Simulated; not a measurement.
Reactions of H6N3OV, SMILES `[NH]=[V]([NH2])([NH2])[OH]`.

Calculated with an electronic-structure code (gas phase, PBE0-D4/def2-TZVP geometries, no zero-point term in ΔE). CCSD(T)/CBS adds triple-zeta CCSD(T) − MP2 to the extrapolated MP2 energy (def2 sets, frozen cores). This one scheme is used for every species. def2 core potentials past Kr. For Cd, Ge, Sc, V outer-core shells are correlated without core-valence functions, which leaves a few kJ/mol of doubt a bond. Scalar relativity is left out up to krypton. Each species was taken in one conformer, which may not be the lowest.

```
                                                                                                             reaction  HF/CBS(def2) (eV)  MP2/CBS(def2) (eV)
                                             `[NH]=[V]([NH2])([NH2])[OH]` + NH₃ → `[NH]=[V]([NH2])([NH2])[NH2]` + H₂O               0.54                0.53
                                               `[NH]=[V]([NH2])([NH2])[OH]` + H₂O → `[NH]=[V]([NH2])([OH])[OH]` + NH₃              -0.56               -0.42
`[NH]=[V]([NH2])([NH2])[OH]` + `[NH2][Sc]([OH])[O][SiH3]` → `[NH]=[V]([NH2])([NH2])[NH2]` + `[OH][Sc]([OH])[O][SiH3]`              -0.24               -0.19
                                                `[NH]=[V]([NH2])([NH2])[OH]` + H–F → `[NH]=[V]([NH2])([OH])[F]` + NH₃              -1.06               -0.73
                                                          `[NH]=[V]([NH2])([NH2])[OH]` → `[NH2][V]([NH2])([NH2])=[O]`              -0.64               -0.42
                                               `[NH]=[V]([NH2])([NH2])[OH]` + HCl → `[NH]=[V]([NH2])([OH])[Cl]` + NH₃              -0.98               -1.13
                                              `[NH]=[V]([NH2])([NH2])[OH]` + HCl → `[NH]=[V]([NH2])([NH2])[Cl]` + H₂O              -0.48               -0.80
                                         `[NH]=[V]([NH2])([NH2])[OH]` + `CNC` → `C[N](C)[V](=[NH])([NH2])[NH2]` + H₂O               0.59                0.09
                        `[NH]=[V]([NH2])([NH2])[OH]` + `C[O][Cd][Cl]` → `[NH]=[V]([NH2])([OH])[Cl]` + `C[O][Cd][NH2]`               0.72                0.19
        `[NH]=[V]([NH2])([NH2])[OH]` + `N=[C]1[CH2][GeH]1[F]` → `[NH]=[V]([NH2])([NH2])[F]` + `N=[C]1[CH2][GeH]1[OH]`              -0.20               -0.13
```

Q: Give the CCSD(T)/CBS values in the same order. (Estimate.)

A: the program gave: 0.46, -0.47, -0.24, -0.81, -0.56, -0.93, -0.54, 0.16, 0.43, -0.16 eV.

Largest T1 diagnostic: 0.032, for `[NH2][V]([NH2])([NH2])=[O]`, so its coupled-cluster energy is less sure.

Wall times of runs on species here (2 to 18 atoms): PBE0-D4/def2-TZVP relaxation (20 runs), 0.65 s to 5 min each on 2 to 4 threads, plus one NVIDIA H100 GPU for 3 of the runs; PBE0-D4/def2-TZVP vibrational analysis (17 runs), 0.8 s to 6.2 min each on 2 to 4 threads, plus one NVIDIA H100 GPU for 2 of the runs. They ran on various AMD EPYC, Arm Neoverse and Intel Xeon processors (where recorded). Some hosts and some GPUs were shared, and the program was a development build.
